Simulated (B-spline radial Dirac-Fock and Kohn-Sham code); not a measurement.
Compton profile of Th⁴⁷⁺

System: thorium as Th⁴⁷⁺, configuration [Kr] 4d7.

Input file task.json (cfg lists n, l and occupation; rrms is the nuclear radius in fm):

```json
{"items": [{
  "Z": 90,
  "q": 47,
  "cfg": [[1, 0, 2], [2, 0, 2], [2, 1, 6], [3, 0, 2], [3, 1, 6], [3, 2, 10], [4, 0, 2], [4, 1, 6], [4, 2, 7]],
  "A": 232,
  "rrms": 5.7848,
  "do": ["scatter"],
  "s": [0.0, 0.08, 0.09, 0.11, 0.14, 0.16, 0.2, 0.24, 0.29, 0.35, 0.43, 0.52, 0.62, 0.75, 0.91, 1.1, 1.33, 1.61, 1.95, 2.36, 2.85, 3.44, 4.17],
  "pz": [0, 0.1, 0.2, 0.3, 0.4, 0.5, 0.6, 0.8, 1.0, 1.2, 1.4, 1.6, 1.8, 2.0, 2.5, 3.0, 4.0, 5.0, 7.0, 10.0, 15.0, 20.0, 30.0, 40.0, 60.0, 100.0],
  "hv_scatter": [1000, 2000, 10000, 17479.3, 20000, 50000, 500000, 1000000]
}]}
```

Launch: `python xray_run.py task.json out`

Calculated with a radial finite-basis atomic code, using the impulse approximation on configuration-average Dirac-Fock orbitals. pz is in atomic units of momentum; subshell profiles are per electron, for a selection of subshells; open shells are spread over both j values by their weights.

```
 pz   J total   J 3d3/2   J 4p3/2   J 4d3/2   J 4d5/2
  0     1.752    0.0246    0.0716    0.0522    0.0532
0.5     1.748    0.0246    0.0716    0.0522    0.0532
0.6     1.747    0.0246    0.0715    0.0522    0.0532
0.8     1.742    0.0246    0.0715    0.0522    0.0532
  1     1.736    0.0246    0.0715    0.0522    0.0532
1.2     1.729    0.0246    0.0714    0.0522    0.0532
1.4     1.721    0.0246    0.0712    0.0522    0.0532
1.6     1.711    0.0246    0.0710    0.0522    0.0532
1.8     1.700    0.0246    0.0706    0.0522    0.0532
  2     1.688    0.0246    0.0702    0.0522    0.0532
2.5     1.651    0.0246    0.0684    0.0521    0.0531
  3     1.606    0.0246    0.0657    0.0519    0.0528
  4     1.493    0.0246    0.0570    0.0507    0.0515
  5     1.356    0.0246    0.0450    0.0478    0.0484
  7     1.060    0.0243    0.0216    0.0364    0.0361
 10    0.7173    0.0229   0.00752    0.0155    0.0147
 15    0.4314    0.0175   0.00592   0.00323   0.00326
 20    0.2728    0.0108   0.00215   0.00285   0.00295
 30    0.1165   0.00297  0.000490   0.00122   0.00114
 40   0.05663  0.000750  0.000412  0.000330  0.000283
 60   0.01864  6.24e-05  0.000115  2.74e-05  2.04e-05
100  0.004332  1.56e-06  7.93e-06    < 1e-6    < 1e-6
```

J(0) = 1.752. The 4p3/2 subshell gives the largest part, 16 %.

Mean momentum ⟨p⟩ by subshell (a.u.): 1s1/2 107, 2s1/2 38.0, 2p1/2 49.4, 2p3/2 40.3, 3s1/2 19.2, 3p1/2 22.8, 3p3/2 20.1, 3d3/2 24.0, 3d5/2 23.2, 4s1/2 11.4, 4p1/2 12.7, 4p3/2 11.8, 4d3/2 13.3, 4d5/2 13.0.
